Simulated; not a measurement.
Kohn–Sham single points on C$_{6}$H$_{3}$FSn (`C#[C][Sn]([F])([C]#C)[C]#C`).

```yaml
crystal:
  periodic: [false, false, false]
  atoms:
    - {symbol: C, position_ang: [-1.047837, 0.547710, 2.914883]}
    - {symbol: C, position_ang: [-0.851748, 0.294566, 1.753754]}
    - {symbol: Sn, position_ang: [-0.497189, -0.133675, -0.225234]}
    - {symbol: F, position_ang: [-2.192280, -0.565470, -0.987975]}
    - {symbol: C, position_ang: [0.203338, 1.492208, -1.269849]}
    - {symbol: C, position_ang: [0.623052, 2.445524, -1.874646]}
    - {symbol: C, position_ang: [0.682526, -1.798809, -0.472276]}
    - {symbol: C, position_ang: [1.382442, -2.769156, -0.611168]}
    - {symbol: H, position_ang: [-1.226198, 0.771042, 3.942387]}
    - {symbol: H, position_ang: [0.990737, 3.289622, -2.412943]}
    - {symbol: H, position_ang: [1.998556, -3.630662, -0.736335]}
basis:
  gaussian: {orbitals: def2-TZVPP}
hamiltonian: {xc: {name: B3LYP}, dispersion: d4}
output: {forces: true, orbitals: {seedname: orbitals}}
```

```sh
$ dft run in.yaml --threads 4 --pin off --events-out ev --progress --plain --max-ram 11315MiB
```

It prints (some lines left out):

```
Functional definition: B3LYP
1845 factors; their error is unknown
mean field evaluation 1: about -14801.8825 eV, gradient 9.0e1 eV
mean field evaluation 2: about -14788.6149 eV, gradient 1.2e2 eV
mean field evaluation 4: about -14819.1401 eV, gradient 1.5e1 eV
mean field evaluation 8: about -14819.6871 eV, gradient 4.7e-1 eV
mean field evaluation 16: about -14819.6874 eV, gradient 1.9e-5 eV
mean field -14819.68735838 eV, -544.6134652756 hartree, gradient 1.9e-5 eV, S^2 0.000000; 0 other end points of the search recorded, 0 dependent functions left out
reference -14819.68769765 eV, -544.6134777435 hartree; 35, 35 occupied and 274, 274 virtual orbitals, 1845 factors
Total energy: -14820.16308614 eV, -544.6309479485 hartree
Atom 0 at    -1.047837     0.547710     2.914883 Å, force    -0.016851     0.018539     0.086325 eV/Å
Atom 1 at    -0.851748     0.294566     1.753754 Å, force    -0.036240     0.046009     0.212050 eV/Å
Atom 2 at    -0.497189    -0.133675    -0.225234 Å, force     0.170788     0.043573     0.077024 eV/Å
Atom 3 at    -2.192280    -0.565470    -0.987975 Å, force    -0.318748    -0.081068    -0.143315 eV/Å
Atom 4 at     0.203338     1.492208    -1.269849 Å, force     0.076444     0.173705    -0.110583 eV/Å
Atom 5 at     0.623052     2.445524    -1.874646 Å, force     0.029692     0.071040    -0.046582 eV/Å
Atom 6 at     0.682526    -1.798809    -0.472276 Å, force     0.127606    -0.176778    -0.025567 eV/Å
Atom 7 at     1.382442    -2.769156    -0.611168 Å, force     0.050765    -0.073543    -0.011455 eV/Å
Atom 8 at    -1.226198     0.771042     3.942387 Å, force     0.019047    -0.023402    -0.107631 eV/Å
Atom 9 at     0.990737     3.289622    -2.412943 Å, force    -0.038204    -0.088592     0.056566 eV/Å
Atom 10 at     1.998556    -3.630662    -0.736335 Å, force    -0.064299     0.090519     0.013169 eV/Å
Dipole moment:     0.544307     0.138760     0.245126 e Å
```

Hardware: 4 threads of an Intel Xeon on a shared host. Wall time 18 s, peak host memory 1.1 GiB.

Changing it to `hamiltonian: {xc: {name: PBE-QIDH}}` and no forces (abridged; 25 s):

```
Functional definition: PBE-QIDH
mean field evaluation 16: about -14785.6479 eV, gradient 1.7e-4 eV
mean field -14785.64789448 eV, -543.3625380499 hartree, gradient 8.5e-6 eV, S^2 0.000000
11 core orbitals not correlated: weight in the atoms' cores, before any rotation towards them, 1.000 or more for the frozen orbitals, at most 0.000 for the correlated occupied ones
second order -44.80766302 eV of doubles, -0.00000000 eV of singles
Total energy: -14800.58379808 eV, -543.9114223835 hartree
```

Changing it to `hamiltonian: {xc: {name: BLYP}, dispersion: d4}` and no forces (abridged; 7.6 s):

```
Functional definition: BLYP
mean field evaluation 16: about -14813.9797 eV, gradient 1.8e-4 eV
mean field -14813.97973682 eV, -544.4037140519 hartree, gradient 4.9e-5 eV, S^2 0.000000
Total energy: -14814.59987537 eV, -544.4265037234 hartree
```

Changing it to `hamiltonian: {xc: {name: B2PLYP}}` and no forces (abridged; 23 s):

```
Functional definition: B2PLYP
mean field evaluation 16: about -14792.3494 eV, gradient 2.4e-4 eV
mean field -14792.34935486 eV, -543.6088121765 hartree, gradient 9.8e-6 eV, S^2 0.000000
11 core orbitals not correlated: weight in the atoms' cores, before any rotation towards them, 1.000 or more for the frozen orbitals, at most 0.000 for the correlated occupied ones
second order -48.58102300 eV of doubles, -0.00000000 eV of singles
Total energy: -14805.46644451 eV, -544.0908563301 hartree
```

Changing it to `hamiltonian: {xc: {name: CAM-B3LYP}, dispersion: d4}` and no forces (abridged; 14 s):

```
Functional definition: CAM-B3LYP
mean field evaluation 16: about -14813.0240 eV, gradient 8.4e-5 eV
mean field -14813.02401120 eV, -544.3685917831 hartree, gradient 8.4e-5 eV, S^2 0.000000
Total energy: -14813.28953872 eV, -544.3783497396 hartree
```

With the line `hamiltonian: {xc: {name: BHLYP}, dispersion: d4}` and no forces (abridged; 12 s):

```
Functional definition: BHLYP
mean field evaluation 16: about -14810.8637 eV, gradient 2.1e-5 eV
mean field -14810.86374021 eV, -544.2892032886 hartree, gradient 2.1e-5 eV, S^2 0.000000
Total energy: -14811.27090873 eV, -544.3041664559 hartree
```

B3LYP takes the VWN-RPA correlation (the form of Gaussian; ORCA's B3LYP/G).
